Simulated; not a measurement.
Species: Sb II. Configuration: [Kr] 4d10 5s2 5p2.

All-electron calculation, Dirac Kohn-Sham, LDA (Slater exchange, Perdew-Wang correlation), spin-unpolarised, spherical densities, point nucleus; open shells fill j = l - 1/2 first. Program: a radial shooting solver on a logarithmic mesh with Libxc functionals.

Energy parts (eV):
part                       energy
total                 -176268.120
kinetic                185964.739
electron-nucleus      -427780.886
Hartree                 70032.934
exchange-correlation    -4484.907

Orbitals (lengths in bohr, moments of r in powers of bohr; <r^-3> diverges for s and p1/2):
| orbital | occ. | eigenvalue (eV) | <r^2> | <r^-3> | <r^4> | <1/r> |
|---|---|---|---|---|---|---|
| 1s1/2 | 2 | -30258.38 | 0.001096 | - | 3.134e-06 | 54.28 |
| 2s1/2 | 2 | -4610.943 | 0.01770 | - | 0.0005403 | 12.61 |
| 2p1/2 | 2 | -4316.532 | 0.01312 | - | 0.0003467 | 12.60 |
| 2p3/2 | 4 | -4065.069 | 0.01442 | 4592 | 0.0004102 | 11.70 |
| 3s1/2 | 2 | -910.1153 | 0.1252 | - | 0.02394 | 4.469 |
| 3p1/2 | 2 | -789.5875 | 0.1199 | - | 0.02305 | 4.382 |
| 3p3/2 | 4 | -743.2000 | 0.1284 | 864.0 | 0.02629 | 4.159 |
| 3d3/2 | 4 | -529.5524 | 0.1094 | 136.7 | 0.02206 | 4.011 |
| 3d5/2 | 6 | -519.9009 | 0.1118 | 127.2 | 0.02299 | 3.954 |
| 4s1/2 | 2 | -156.5801 | 0.7078 | - | 0.7452 | 1.775 |
| 4p1/2 | 2 | -115.7493 | 0.7915 | - | 0.9678 | 1.660 |
| 4p3/2 | 4 | -107.0716 | 0.8490 | 161.5 | 1.116 | 1.587 |
| 4d3/2 | 4 | -42.4654 | 1.236 | 18.20 | 2.743 | 1.307 |
| 4d5/2 | 6 | -41.2115 | 1.269 | 16.74 | 2.898 | 1.288 |
| 5s1/2 | 2 | -20.7102 | 5.259 | - | 42.51 | 0.6025 |
| 5p1/2 | 2 | -12.5643 | 7.701 | - | 95.14 | 0.4944 |
| 5p3/2 | 0 | -11.8082 | 8.320 | 13.99 | 110.8 | 0.4733 |
| 6s1/2 | 0 | -4.5566 | 34.58 | - | 1771 | 0.2312 |
| 5d3/2 | 0 | -3.4444 | 26.88 | 0.5718 | 1262 | 0.2615 |
| 5d5/2 | 0 | -3.4055 | 27.39 | 0.5325 | 1309 | 0.2590 |
| 6p1/2 | 0 | -2.8956 | 56.83 | - | 4906 | 0.1824 |
| 6p3/2 | 0 | -2.7793 | 60.72 | 2.172 | 5591 | 0.1762 |
| 4f5/2 | 0 | -0.9327 | 250.6 | 0.001285 | 102300 | 0.08101 |
| 4f7/2 | 0 | -0.9327 | 250.7 | 0.001282 | 102400 | 0.08101 |

The highest occupied level is 5p1/2 at -12.564 eV. Summed over all electrons, <r^2> = 47.11 bohr^2, which gives a Langevin (diamagnetic) susceptibility term of -37.3 x 10^-6 cm^3/mol.

Time and hardware: the calculation behind this took 0.16 s (wall time) on one thread (processor not recorded).
